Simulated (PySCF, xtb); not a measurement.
C4H10N, SMILES NC(C)(C)[CH2], multiplicity 2. One conformer was computed; it need not be the lowest.

Harmonic wavenumbers (cm⁻¹) from xtb with GFN2-xTB at its own minimum, in rising order: 152, 196, 221, 274, 301, 325, 387, 420, 435, 547, 806, 892, 909, 950, 958, 983, 1010, 1069, 1160, 1270, 1289, 1393, 1398, 1413, 1482, 1489, 1492, 1500, 1545, 3030, 3032, 3045, 3047, 3049, 3051, 3114, 3154, 3385, 3418.

Q: What does B3LYP-D3(BJ)/def2-SVP run with PySCF give at its own minimum? (Estimate from the structure and the level; the computed values follow.)

A: 203, 250, 281, 314, 320, 351, 393, 445, 452, 566, 768, 867, 911, 935, 949, 1000, 1005, 1113, 1181, 1271, 1336, 1389, 1394, 1435, 1455, 1459, 1468, 1481, 1628, 3025, 3029, 3105, 3107, 3118, 3126, 3131, 3231, 3462, 3541. Paired by order, the mean absolute difference is 34 cm⁻¹ and the zero-point energies are 82.3 and 83.6 kcal/mol.
